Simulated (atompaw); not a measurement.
# erbium PAW (atompaw): all-electron and pseudo phase curves

- Element: Er (Z = 68)
- Generator: atompaw 4.2.0.5
- Type: PAW
- Functional: PBE
- Relativity: scalar-relativistic
- Frozen core: [Kr] 4d10
- Valence charge: 22
- Reference configuration: 4f12 5s2 5p6 5d0 6s1.5 6p0.5
- Partial waves: 5s (bound): rc 1.85 bohr; 6s (bound): rc 2.95 bohr; 5p (bound): rc 1.60 bohr; 6p (bound): rc 2.95 bohr; 5d (bound, empty): rc 2.95 bohr; 5d channel at 0.45 Ry: rc 2.95 bohr; 4f (bound): rc 1.15 bohr; 4f channel at 2.15 Ry: rc 1.15 bohr
- Local potential: bessel scheme, radius 2.65 bohr
- Core correction: smooth core density matched at 1.22 bohr
- Augmentation charge: besselshape compensation charge, radius 2.15 bohr; PAW radius 2.95 bohr; waves and projectors: custom polynom2 7 10 vanderbiltortho

The phase is arctan(r·u′/u) with u = r·R(r), unwrapped; energies in Ry, scanned from -6 to 5 Ry. A pole is an energy at which the radial function vanishes at the test radius. The pseudo phase is shifted by a multiple of π to meet the all-electron one at the reference energy, and phase errors are pseudo minus all-electron; the curves can meet again beyond the range given. Levels narrower than the energy grid can be missing from the lists of poles.

Task: For each channel, where are the poles, and over which energies does the pseudopotential scatter like the atom?

Result:

```tsv
channel	radius (bohr)	reference energy (Ry)	poles, all-electron	poles, pseudo	unbroken range about the reference energy with phases within 0.05 rad	phase error 1 Ry above the reference energy (rad)
s	2.96	-0.31	-3.84, 2.03	-3.84, 1.74	below 2.2	-0.020
p	2.96	-0.11	-1.89, 3.37	-1.89, 2.77	below 0.6	-0.089
d	2.96	-0.11	0.63	0.63	below 2.2	+0.000
f	2.96	-0.29	-0.26, 3.41	-0.26, 3.44	below 4.8	+0.003
```

A Bessel basis up to 400 Ry misses an occupied level by 0.27 Ry, so cutoffs and ghosts were not judged.

Phases in the f channel:

```json
{"E (Ry)": "-6.00", "all-electron": "1.440", "pseudo": "1.440"}
{"E (Ry)": "-5.76", "all-electron": "1.438", "pseudo": "1.438"}
{"E (Ry)": "-5.52", "all-electron": "1.435", "pseudo": "1.435"}
{"E (Ry)": "-5.28", "all-electron": "1.433", "pseudo": "1.433"}
{"E (Ry)": "-5.04", "all-electron": "1.430", "pseudo": "1.430"}
{"E (Ry)": "-4.80", "all-electron": "1.427", "pseudo": "1.427"}
{"E (Ry)": "-4.56", "all-electron": "1.423", "pseudo": "1.424"}
{"E (Ry)": "-4.32", "all-electron": "1.420", "pseudo": "1.420"}
{"E (Ry)": "-4.08", "all-electron": "1.416", "pseudo": "1.417"}
{"E (Ry)": "-3.84", "all-electron": "1.412", "pseudo": "1.413"}
{"E (Ry)": "-3.60", "all-electron": "1.408", "pseudo": "1.408"}
{"E (Ry)": "-3.36", "all-electron": "1.403", "pseudo": "1.403"}
{"E (Ry)": "-3.12", "all-electron": "1.398", "pseudo": "1.398"}
{"E (Ry)": "-2.88", "all-electron": "1.393", "pseudo": "1.393"}
{"E (Ry)": "-2.64", "all-electron": "1.386", "pseudo": "1.387"}
{"E (Ry)": "-2.40", "all-electron": "1.379", "pseudo": "1.380"}
{"E (Ry)": "-2.16", "all-electron": "1.372", "pseudo": "1.372"}
{"E (Ry)": "-1.92", "all-electron": "1.363", "pseudo": "1.363"}
{"E (Ry)": "-1.68", "all-electron": "1.353", "pseudo": "1.353"}
{"E (Ry)": "-1.44", "all-electron": "1.341", "pseudo": "1.341"}
{"E (Ry)": "-1.20", "all-electron": "1.327", "pseudo": "1.327"}
{"E (Ry)": "-0.96", "all-electron": "1.308", "pseudo": "1.309"}
{"E (Ry)": "-0.72", "all-electron": "1.283", "pseudo": "1.284"}
{"E (Ry)": "-0.48", "all-electron": "1.228", "pseudo": "1.230"}
{"E (Ry)": "-0.24", "all-electron": "-1.702", "pseudo": "-1.701"}
{"E (Ry)": "0.00", "all-electron": "-1.873", "pseudo": "-1.872"}
{"E (Ry)": "0.24", "all-electron": "-1.931", "pseudo": "-1.929"}
{"E (Ry)": "0.48", "all-electron": "-1.994", "pseudo": "-1.992"}
{"E (Ry)": "0.72", "all-electron": "-2.084", "pseudo": "-2.081"}
{"E (Ry)": "0.96", "all-electron": "-2.226", "pseudo": "-2.222"}
{"E (Ry)": "1.20", "all-electron": "-2.482", "pseudo": "-2.476"}
{"E (Ry)": "1.44", "all-electron": "-2.971", "pseudo": "-2.964"}
{"E (Ry)": "1.68", "all-electron": "-3.637", "pseudo": "-3.634"}
{"E (Ry)": "1.92", "all-electron": "-4.097", "pseudo": "-4.097"}
{"E (Ry)": "2.16", "all-electron": "-4.338", "pseudo": "-4.338"}
{"E (Ry)": "2.40", "all-electron": "-4.473", "pseudo": "-4.473"}
{"E (Ry)": "2.64", "all-electron": "-4.560", "pseudo": "-4.559"}
{"E (Ry)": "2.88", "all-electron": "-4.620", "pseudo": "-4.619"}
{"E (Ry)": "3.12", "all-electron": "-4.667", "pseudo": "-4.664"}
{"E (Ry)": "3.36", "all-electron": "-4.705", "pseudo": "-4.701"}
{"E (Ry)": "3.60", "all-electron": "-4.739", "pseudo": "-4.733"}
{"E (Ry)": "3.84", "all-electron": "-4.771", "pseudo": "-4.762"}
{"E (Ry)": "4.08", "all-electron": "-4.803", "pseudo": "-4.790"}
{"E (Ry)": "4.32", "all-electron": "-4.837", "pseudo": "-4.819"}
{"E (Ry)": "4.56", "all-electron": "-4.878", "pseudo": "-4.850"}
{"E (Ry)": "4.80", "all-electron": "-4.929", "pseudo": "-4.885"}
```

The atompaw run behind this needed 16 s (wall time) on one thread (processor not recorded).
